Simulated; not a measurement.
Reactions of C2H7FSn (`C[CH2][SnH2][F]`).

Program: an electronic-structure code. Geometries: PBE0-D4/def2-TZVP. ΔE: electronic, gas phase. CCSD(T)/CBS is the MP2 limit (def2-TZVPP, def2-QZVPP) plus CCSD(T) − MP2 in def2-TZVPP, frozen cores. This one scheme is used for every species. Functionals use def2-TZVPP. Elements past krypton have def2 core potentials. For I, Sn outer-core shells are correlated without core-valence functions, which leaves a few kJ/mol of doubt a bond. Each species was taken in one conformer, which may not be the lowest.

```csv
reaction,PBE0-D4 (eV),B2PLYP (eV),ωB97M-V (eV),MP2/CBS(def2) (eV)
`C[CH2][SnH2][F]` + `CB(N)O` → `COB(C)N` + `[CH3][SnH2][F]`,0.46,0.43,0.44,0.53
`C[CH2][SnH2][F]` + CH₃NH₂ → `C[NH][SnH2][F]` + `CC`,-0.21,-0.27,-0.23,-0.24
`C[CH2][SnH2][F]` + `S[SiH2]Cl` → `CCS[SiH2]Cl` + `[F][SnH3]`,0.26,0.33,0.29,0.37
`C[CH2][SnH2][F]` + HI → `[F][SnH2][I]` + `CC`,-1.37,-1.37,-1.33,-1.41
`C[CH2][SnH2][F]` + H–F → `[F][SnH2][F]` + `CC`,-0.76,-0.89,-0.83,-0.69
`C[CH2][SnH2][F]` + `[NH2][SnH3]` → `C[NH][SnH3]` + `[CH3][SnH2][F]`,0.33,0.33,0.34,0.36
`C[CH2][SnH2][F]` + `[OH][AlH][I]` → `CC[O][AlH][I]` + `[F][SnH3]`,0.66,0.67,0.65,0.87
```

(1) Give the CCSD(T)/CBS values in the same order. (Estimate.)

Largest T1 diagnostic: 0.014, for `[F][SnH2][F]`.

## Answers

(1) The program gave: 0.48, -0.24, 0.36, -1.35, -0.74, 0.34, 0.76 eV.

Wall-clock times of runs on species here (2 to 13 atoms): PBE0-D4/def2-TZVPP single point (18 runs), 0.15 to 12 s each; PBE0-D4/def2-TZVP vibrational analysis (15 runs), 1.2 s to 2.7 min each. They ran on 2 to 4 threads of various AMD EPYC, Arm Neoverse and Intel Xeon processors (where recorded). Some hosts were shared, and the program was a development build.
